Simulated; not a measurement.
Q: Charge is removed step by step from the 4p up level of Br3+, starting from [Ar] 3d10 4s2 4p(up 2, down 0). Method: scalar-relativistic Kohn-Sham, PBEsol, spin-polarised, spherical densities, point nucleus; computed with a radial shooting solver on a logarithmic mesh with Libxc functionals. At the starting occupation the eigenvalue is -40.951 eV. Estimate the energy to remove one whole electron from this level, the eigenvalue at the end, and how far E(n) bends from a straight line.

A: Delta-SCF 46.946 eV; final eigenvalue -53.025 eV; the deviation from the straight line is -1.510 eV at 0.5 electron removed, the largest on the grid computed. Slater's transition state (half an electron removed) gives 46.937 eV. Integrating minus the eigenvalue over the occupation (Janak's theorem) gives 46.954 eV. In this scalar-relativistic scheme the density is built from large components alone, so the theorem holds only approximately. The mean slope of the eigenvalue, de/dn, is 12.1 eV per electron. Ionisation energy of Br3+ in the NIST Atomic Spectra Database: 47.78 eV (measured).

Run times: 5 timed runs behind this took 0.18 to 0.24 s of wall time each (median 0.19 s), on one thread (processor not recorded).
